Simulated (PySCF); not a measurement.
**Unknown compound**

Molecular formula: C₅H₁₂Si. Simulated spectra:

¹H NMR (400 MHz, computed): δ 4.69 (m, 1H), 4.69 (m, 1H), 2.18 (m, 1H), 1.61 (m, 2H), 1.42 (m, 2H), 1.05 (m, 2H), 0.95 (t, 3H).

¹³C{¹H} NMR (computed): δ 39.9 (CH2), 37.8 (CH), 17.3 (CH2, 2C), 14.1 (CH3).

- GFN2-xTB structure
- GIAO PBE0/pcSseg-1 shieldings
- code: PySCF 2.14
- no solvent, fast rotation and ring inversion assumed for equivalent nuclei, one computed conformer, relativity neglected

References, each an isolated molecule treated in the same way: ¹H (31.72 ppm) and ¹³C (186.93 ppm) vs TMS.

Task: Which candidate is it?
A. C[C@H]1C[C@H]([SiH3])C1
B. C=C([SiH3])C(C)C
C. CCC1C[SiH2]C1

Result: C. 

The formula gives 1 degree of unsaturation (1 ring in the answer). 4 carbon signals for 5 carbons: some carbons are equivalent by symmetry or fast rotation. Carbon types of the structure: 1 × CH, 3 × CH2, 1 × CH3, leaving 2 H on heteroatoms. δC 39.9: sp3 CH2; saturated and bonded to C and H only. δC 37.8: sp3 CH in a ring; aliphatic region, no heteroatom directly attached. δC 14.1: methyl carbon; aliphatic region, no heteroatom directly attached. δH 1.42: hydrogen on an sp3 CH2; far from electronegative atoms and π systems. δH 0.95: hydrogen on a methyl carbon; far from electronegative atoms and π systems.

The others: C=C([SiH3])C(C)C would give 5 signals for carbon-bound and other non-exchanging H, not 7; C[C@H]1C[C@H]([SiH3])C1 would give 6 signals for carbon-bound and other non-exchanging H, not 7.

Shifts are as computed. Against solution values, carbons near 30 ppm lie about +3 ppm off and those near 130 ppm about +5 ppm. Of 1211 compounds with measured shifts, 218 miss one by over three times the rms of a fit or turn the order of signals round; such compounds aren't used in these exercises. Multiplicities follow the n + 1 count of equivalent neighbours, as no J values were calculated; m marks all less simple cases, F and P coupling included.

Cost: 3 timed runs behind this (PBE0/pcSseg-1 NMR shielding; inputs of 18 atoms) needed 22 to 54 s of wall time each, on one thread of Arm Neoverse N1 (where recorded). Some hosts were shared with other jobs, which can slow a run.
